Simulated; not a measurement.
`[BH2][AlH][CH2][SiH3]` + `C[SiH2]B[SiH3]` → `B[SiH2]B[SiH2]C` + `[AlH2][CH2][SiH3]`  (formal exchange of groups at a B–Al bond)

Computed with an electronic-structure code on PBE0-D4/def2-TZVP structures; ΔE is electronic, products minus reactants. CCSD(T)/CBS is the MP2 limit (def2-TZVPP, def2-QZVPP) plus CCSD(T) − MP2 in def2-TZVPP, frozen cores. Functionals use def2-TZVPP. B3LYP here is the variant with VWN-RPA as its local correlation; programs differ in this. Each species was taken in one conformer, which may not be the lowest.

| level | ΔE (kJ/mol) |
| --- | --- |
| PBE0-D4 | -19.5 |
| B3LYP-D4 | -18.8 |
| CCSD(T)/def2-TZVPP | -16.6 |
| MP2/CBS(def2) | -19.5 |

**Question.** What does CCSD(T)/CBS give? (An estimate is asked.)

**Answer.** The program gave: -17.5 kJ/mol. The listed levels differ from it by -2.0, -1.3, 0.9, -2.0 kJ/mol.

Largest T1 diagnostic among the species: 0.015.

The D4 term adds −3.8 kJ/mol with B3LYP and −2.1 kJ/mol with PBE0; it sums over pairs of atoms, weighted by their polarisabilities, and B3LYP, whose exchange is more repulsive, gets the larger term. From PBE to PBE0 (25 % exact exchange), in def2-TZVPP and without D4, ΔE moves by +3.1 kJ/mol. In def2-TZVPP, CCSD(T) changes the Hartree–Fock value by −9.2 kJ/mol (the triples alone add −2.4 kJ/mol) and MP2 changes it by −11.3 kJ/mol.

CCSD(T)/CBS has its own doubt, a few kJ/mol and more with outer-core shells, so smaller differences from it don't rank the levels.

Wall-clock times of runs on species here (10 to 15 atoms): PBE0-D4/def2-TZVPP single point (4 runs), 1.7 to 4.9 s each; PBE0-D4/def2-TZVP relaxation (4 runs), 10 s to 2.1 min each; MP2/def2-QZVPP single point (4 runs), 12 to 40 s each; CCSD(T)/def2-TZVPP single point (4 runs), 18 s to 9.5 min each. They ran on 2 to 4 threads of various AMD EPYC, Arm Neoverse and Intel Xeon processors. The hosts were shared, so the times are rough. The program was a development build.
